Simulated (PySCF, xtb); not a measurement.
B(F)3(OH2) (BF₃H₂O), SMILES FB(F)F.O (of its parts, which are bonded in the computed structure), neutral, multiplicity 1.

Harmonic wavenumbers (cm⁻¹) from xtb with GFN2-xTB at its own minimum, in rising order: 62, 248, 264, 329, 403, 405, 525, 662, 683, 820, 1211, 1265, 1415, 3495, 3501.

### Question
What does B3LYP-D3(BJ)/def2-SVP (PySCF 2.14.0) give at its own minimum? (An estimate is asked for; the answer gives what the named calculation found.)

### Answer
121, 269, 272, 289, 459, 459, 609, 635, 710, 855, 1344, 1379, 1598, 3753, 3847. Paired by order, the mean absolute difference is 96 cm⁻¹ and the zero-point energies are 21.9 and 23.7 kcal/mol.
